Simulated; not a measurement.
Species: Ce2+. Configuration: [Kr] 4d10 4f2 5s1 5p6 5d1 (not the ground configuration). All-electron calculation, Dirac Kohn-Sham, PBE, spin-unpolarised, spherical densities, finite nucleus; open shells are shared between the two j in proportion to 2j + 1; Fermi nuclear charge, rms radius 4.8771 fm. Program: a radial shooting solver on a logarithmic mesh with Libxc functionals.

Unscreened Slater integrals over Kohn-Sham orbitals (eV). Large and small components are both included.

F0(5d5/2,5d5/2): 9.5201
F2(5d5/2,5d5/2): 4.9881
F4(5d5/2,5d5/2): 3.3039
F0(5d5/2,5d3/2): 9.5877
F2(5d5/2,5d3/2): 5.0222
G2(5d5/2,5d3/2): 5.0206
G4(5d5/2,5d3/2): 3.3256
F0(5d5/2,4f7/2): 11.862
F2(5d5/2,4f7/2): 3.5144
F4(5d5/2,4f7/2): 1.8553
G1(5d5/2,4f7/2): 2.1950
G3(5d5/2,4f7/2): 1.6353
G5(5d5/2,4f7/2): 1.2138
F0(5d5/2,4f5/2): 11.882
F2(5d5/2,4f5/2): 3.4872
F4(5d5/2,4f5/2): 1.8337
G1(5d5/2,4f5/2): 2.1445
G3(5d5/2,4f5/2): 1.6052
G5(5d5/2,4f5/2): 1.1932
F0(5d3/2,5d3/2): 9.6571
F2(5d3/2,5d3/2): 5.0590
F0(5d3/2,4f7/2): 12.009
F2(5d3/2,4f7/2): 3.6033
G3(5d3/2,4f7/2): 1.6951
G5(5d3/2,4f7/2): 1.2564
F0(5d3/2,4f5/2): 12.029
F2(5d3/2,4f5/2): 3.5760
G1(5d3/2,4f5/2): 2.2365
G3(5d3/2,4f5/2): 1.6655
F0(4f7/2,4f7/2): 22.054
F2(4f7/2,4f7/2): 10.060
F4(4f7/2,4f7/2): 6.2296
F6(4f7/2,4f7/2): 4.4586
F0(4f7/2,4f5/2): 22.173
F2(4f7/2,4f5/2): 10.120
F4(4f7/2,4f5/2): 6.2676
G2(4f7/2,4f5/2): 10.106
G4(4f7/2,4f5/2): 6.2597
G6(4f7/2,4f5/2): 4.4806
F0(4f5/2,4f5/2): 22.293
F2(4f5/2,4f5/2): 10.181
F4(4f5/2,4f5/2): 6.3066

The calculation behind this needed 0.17 s on one thread (processor not recorded).
